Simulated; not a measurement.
Species: Lv I. Configuration: [Rn] 5f14 6d10 7s1 7p5 (a chosen configuration; the ground configuration is not known).

Method: scalar-relativistic Kohn-Sham, LDA (Slater exchange, Perdew-Wang correlation), spin-polarised, spherical densities, point nucleus; open shells are filled with parallel spins first (spin-orbit coupling, left out, can overturn this in heavy ions); computed with a radial shooting solver on a logarithmic mesh with Libxc functionals.

Energy parts (Ry):
part                        energy
total                 -103760.7881
kinetic                146605.4834
electron-nucleus      -285171.1754
Hartree                 36223.9874
exchange-correlation    -1419.0836

Orbitals (lengths in bohr, moments of r in powers of bohr; r(90%) holds 90 % of the orbital's charge):
orbital,occ.,eigenvalue (Ry),<r^2>,<1/r>,<r^4>,r(90%)
1s up,1,-15763.95,0.0001204,215.6,4.731e-08,0.0174
1s down,1,-15763.94,0.0001204,215.6,4.731e-08,0.0174
2s up,1,-3273.297,0.001748,50.49,5.605e-06,0.0605
2s down,1,-3273.295,0.001748,50.49,5.605e-06,0.0605
2p up,3,-2359.164,0.001945,32.95,7.710e-06,0.0655
2p down,3,-2359.162,0.001945,32.95,7.710e-06,0.0655
3s up,1,-884.7195,0.01153,17.58,0.0002034,0.148
3s down,1,-884.7177,0.01153,17.58,0.0002034,0.148
3p up,3,-642.8909,0.01457,12.92,0.0003332,0.168
3p down,3,-642.8892,0.01457,12.92,0.0003332,0.168
3d up,5,-513.3432,0.01255,11.53,0.0002729,0.160
3d down,5,-513.3416,0.01255,11.53,0.0002729,0.160
4s up,1,-258.0189,0.05157,7.601,0.003792,0.306
4s down,1,-258.0166,0.05157,7.601,0.003792,0.306
4p up,3,-180.2196,0.06811,5.898,0.006687,0.353
4p down,3,-180.2171,0.06811,5.898,0.006687,0.353
4d up,5,-131.0553,0.07363,5.252,0.008162,0.372
4d down,5,-131.0526,0.07362,5.252,0.008162,0.372
4f up,7,-86.77618,0.06590,4.879,0.007240,0.363
4f down,7,-86.77367,0.06590,4.879,0.007240,0.363
5s up,1,-70.15637,0.1960,3.604,0.05314,0.588
5s down,1,-70.15255,0.1960,3.604,0.05314,0.588
5p up,3,-44.02618,0.2725,2.846,0.1040,0.697
5p down,3,-44.02176,0.2725,2.846,0.1040,0.697
5d up,5,-25.84466,0.3463,2.436,0.1740,0.795
5d down,5,-25.83922,0.3463,2.436,0.1740,0.795
6s up,1,-14.49486,0.7748,1.671,0.8316,1.17
6s down,1,-14.48540,0.7744,1.672,0.8303,1.17
5f up,7,-9.40543,0.4737,2.020,0.3613,0.955
5f down,7,-9.39865,0.4735,2.020,0.3607,0.955
6p up,3,-7.11355,1.230,1.265,2.152,1.49
6p down,3,-7.09708,1.226,1.267,2.136,1.48
6d up,5,-2.10689,2.229,0.9256,7.796,2.05
6d down,5,-2.06826,2.207,0.9305,7.643,2.04
7s up,1,-1.77446,4.102,0.6758,24.68,2.74
7s down,0,-1.70802,4.102,0.6775,24.82,2.74
7p up,3,-0.47590,9.609,0.4335,148.7,4.30
7p down,2,-0.42019,10.13,0.4241,168.7,4.44

The highest occupied level is 7p down at -5.717 eV. The configuration is held as typed, so some empty levels lie below it. Spin moment in Bohr magnetons: 2.

Cost: the calculation behind this took 0.5 s of wall time on one thread (processor not recorded).
